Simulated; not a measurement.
Consider the isomerisation: `C=C[SiH2]BF` → `B[C@@H]1C[Si@@H]1F`.

Calculated with an electronic-structure code (gas phase, PBE0-D4/def2-TZVP geometries, no zero-point term in ΔE). CBS: MP2 limit from def2 TZ/QZ plus the TZ coupled-cluster correction, frozen cores. DFT in def2-TZVPP. One conformer a species, not always the lowest.

CCSD(T)/CBS gives -6.8 kcal/mol.

Problem. Another level gave -10.0 kcal/mol. Which?
A. r2SCAN-D4/def2-TZVPP
B. PBE-D4/def2-TZVPP
C. CCSD(T)/def2-TZVPP
D. ωB97M-V/def2-TZVPP

Solution. A. r2SCAN-D4 -10.0, CCSD(T)/def2-TZVPP -5.4, ωB97M-V -8.9, PBE-D4 -7.7 kcal/mol.

Largest T1 diagnostic among the species: 0.014.

From PBE to PBE0 (25 % exact exchange), in def2-TZVPP and without D4, ΔE moves by −1.4 kcal/mol. In def2-TZVPP, CCSD(T) changes the Hartree–Fock value by −6.7 kcal/mol (the triples alone add −0.5 kcal/mol) and MP2 changes it by −12.1 kcal/mol.

CCSD(T)/CBS has its own doubt, a few kJ/mol and more with outer-core shells, so smaller differences from it don't rank the levels.

Wall times of runs on species here (11 atoms): PBE-D4/def2-TZVPP single point (2 runs), 2.4 to 4.2 s each; CCSD(T)/def2-TZVPP single point (2 runs), 2.1 to 3.3 min each. They ran on 4 threads of Arm Neoverse N1 or Arm Neoverse V1. The hosts were shared, and the program was a development build.
